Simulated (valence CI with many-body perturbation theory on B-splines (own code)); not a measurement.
## Lr LXXIII in brief

Method: configuration interaction combined with many-body perturbation theory (CI+MBPT): three valence electrons over a frozen Dirac-Fock core [Ar] 3d10, radial functions for each j: 9 s, 9 p, 8 d, 6 f, 3 g, 1 h, with the one-electron correlation potential Σ1, the two-electron term Σ2, the three-electron term Σ3, Breit, model QED; selected CI, second order for the rest, scaled by the run's own slope (own B-spline code, finite nucleus).

No measured spectrum was set against this ion. As an estimate, large intervals hold to a few tenths of a per cent, small ones and those within an open d or f shell to about a per cent.

Levels are named by their leading jj configuration (3d3/2^4 stands for four electrons in 3d with j = 3/2), which in mixed levels can hold well under half, so a name can repeat and another be missing.

Rates and lifetimes use the calculated energies. Strong lines usually hold to 10 to 20 %, long lifetimes can be off by a factor of two.

Task: What is the ground level?

Result: (4s^2 4p1/2) J=1/2, composition 100 % 4s²4p ²P°, g = 0.648.

Task: Among levels below 1518.0 eV, which E1 lines absorb most strongly from the ground level?

Result: to (4s^2 4d3/2) J=3/2 at 1.436 nm, f = 1.13; to (4s 4p1/2 4p3/2) J=3/2 at 1.582 nm, f = 0.588; to (4s 4p1/2 4p3/2) J=1/2 at 1.577 nm, f = 0.512.

Task: What is the ionisation energy?

Result: 6027.5 eV; NIST lists 6030 ± 70 eV (theoretical).

Task: What are the static dipole polarisabilities of the lowest levels?

Result: (4s^2 4p1/2) J=1/2 0.00446 bohr³, of which the core gives 0.000403.

Task: How well does LS coupling describe the low levels?

Result: Among the lowest 20 levels the leading LS term, summed over configurations, holds 64 % on average. For single configurations the figures are 64 % in LS and 98 % in jj coupling. Terms mix most in the J = 3/2 level at 1048.2 eV, where the leading one holds 33 %.

Task: Where does the other parity begin?

Result: At (4s 4p1/2^2) J=1/2, 182.9 eV.

The run behind this took 30 s (wall time) on one thread of Arm Neoverse V2. The host was shared with other jobs, which can slow a run.
